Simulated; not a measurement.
Species: Sc5+. Configuration: [Ne] 3s2 3p4 (the NIST ground configuration).

All-electron calculation, scalar-relativistic Kohn-Sham, PBE, spin-polarised, spherical densities, finite nucleus; open shells are filled with parallel spins first; Fermi nuclear charge, rms radius 3.5459 fm. Program: a radial shooting solver on a logarithmic mesh with Libxc functionals.

Energy parts (eV):
total: -20581.115
kinetic: 20742.645
electron-nucleus: -47644.785
Hartree: 7318.446
exchange-correlation: -997.421

Orbitals (lengths in bohr, moments of r in powers of bohr):
| orbital | occ. | eigenvalue (eV) | <1/r> |
|---|---|---|---|
| 1s up | 1 | -4480.878 | 20.77 |
| 1s down | 1 | -4480.106 | 20.77 |
| 2s up | 1 | -555.6451 | 4.305 |
| 2s down | 1 | -555.0044 | 4.305 |
| 2p up | 3 | -470.0407 | 4.209 |
| 2p down | 3 | -469.1024 | 4.208 |
| 3s up | 1 | -127.4843 | 1.396 |
| 3s down | 1 | -123.8071 | 1.391 |
| 3p up | 3 | -104.7507 | 1.299 |
| 3p down | 1 | -101.2063 | 1.291 |

The highest occupied level is 3p down at -101.21 eV. The density falls to 0.001 e/bohr^3 at r = 2.46 bohr.

The run behind this took 0.12 s on one thread (processor not recorded).
